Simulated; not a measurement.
Values are calculated unless marked as measured or tabulated.
No77+, 25 electrons, occupied as [Ar] 3d7 (the NIST ground configuration). Level of theory: scalar-relativistic Kohn-Sham, r2SCAN, spin-polarised, spherical densities, finite nucleus; open shells are filled with parallel spins first (spin-orbit coupling, left out, can overturn this in heavy ions); meta-GGA in the generalised Kohn-Sham scheme; Fermi nuclear charge, rms radius 5.9 fm (estimated from 0.836 A^(1/3) + 0.57 fm) (a radial shooting solver on a logarithmic mesh with Libxc functionals).

Radial electron density D(r) = 4 pi r^2 rho(r):

r (bohr),D(r) (e/bohr),spin D(r)
0.0008425,31.56,-0.000675
0.0009349,35.64,-0.000759
0.001046,40.52,-0.000858
0.00116,45.52,-0.000958
0.001298,51.44,-0.00108
0.00144,57.43,-0.00119
0.001598,63.91,-0.00132
0.001787,71.39,-0.00146
0.001983,78.79,-0.00159
0.002218,87.15,-0.00174
0.002461,95.21,-0.00188
0.002731,103.4,-0.00201
0.003055,112.3,-0.00214
0.003389,120.3,-0.00225
0.003791,128.5,-0.00234
0.004207,135.5,-0.00239
0.004668,141.6,-0.00238
0.005221,146.8,-0.00227
0.005793,150.2,-0.00202
0.006479,152.1,-0.00148
0.00719,152.1,-0.000558
0.007978,150.4,0.00105
0.008923,147.0,0.00411
0.009901,142.7,0.00906
0.01107,137.7,0.0183
0.01229,133.3,0.0329
0.01363,130.2,0.0570
0.01525,129.4,0.100
0.01692,131.6,0.166
0.01878,137.3,0.271
0.021,147.2,0.451
0.0233,159.0,0.712
0.02607,172.9,1.14
0.02892,184.8,1.73
0.03209,193.3,2.57
0.0359,196.5,3.85
0.03983,192.6,5.46
0.04455,181.3,7.73
0.04943,166.1,10.4
0.05485,149.7,13.5
0.06135,134.9,17.3
0.06808,127.5,20.8
0.07614,127.6,24.4
0.08449,133.7,26.9
0.09375,141.6,28.2
0.1049,146.3,27.8
0.1164,142.3,25.7
0.1301,127.0,21.8
0.1444,104.4,17.3
0.1602,77.71,12.6
0.1792,50.14,8.03
0.1989,29.54,4.74
0.2224,14.47,2.36
0.2468,6.443,1.07
0.2739,2.458,0.423
0.3063,0.7202,0.129
0.3399,0.1897,0.0357
0.3802,0.03581,0.00713
0.4218,0.006006,0.00127

D(r) has 3 maxima, at r = 0.00680, 0.0356, 0.106 bohr, and minima at 0.0149, 0.0720 bohr, inside which lie 1.83, 10.98 electrons.

Cost: the calculation behind this needed 0.13 s of wall time on one thread (processor not recorded).
